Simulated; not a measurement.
Computed order of ionisation of livermorium. At each step one electron was removed from each of the four highest sub-shells of the ion before, moves of one valence electron (up to charge 6) and the configuration listed by NIST were tried, and the lowest configuration was kept. Code: a radial shooting solver on a logarithmic mesh with Libxc functionals. Model: scalar-relativistic Kohn-Sham, BLYP, spin-polarised, spherical densities, finite nucleus; Fermi nuclear charge, rms radius of each element as measured or else 0.836 A^(1/3) + 0.57 fm. Open shells are filled with parallel spins first.

species  lowest configuration found  margin to the next tried (eV)  IE (eV)
Lv           [Rn] 5f14 6d10 7s2 7p4                         16.585    7.760
Lv+          [Rn] 5f14 6d10 7s2 7p3                         17.461   16.241
Lv2+         [Rn] 5f14 6d10 7s2 7p2                         16.873   24.115
Lv3+         [Rn] 5f14 6d10 7s2 7p1                         18.211   32.424
Lv4+             [Rn] 5f14 6d10 7s2                         19.732   62.525
Lv5+             [Rn] 5f14 6d10 7s1                          7.961   75.043
Lv6+                 [Rn] 5f14 6d10                          8.479   97.517
Lv7+                  [Rn] 5f14 6d9                         70.918   113.32
Lv8+                  [Rn] 5f14 6d8                         72.221   129.55
Lv9+                  [Rn] 5f14 6d7                         73.567   146.16
Lv10+                 [Rn] 5f14 6d6                         74.942   163.18
Lv11+                 [Rn] 5f14 6d5                         76.308   185.24
Lv12+                 [Rn] 5f14 6d4                         72.988   203.39
Lv13+                 [Rn] 5f14 6d3                         74.953   221.84

Open shells are spherical and high-spin; term and fine-structure splittings are not resolved. Spin-orbit splitting is averaged out at the scalar-relativistic level.

Time and hardware: 15 timed runs behind this took 0.33 to 3 s of wall time each (median 0.36 s), on one thread (processor not recorded).
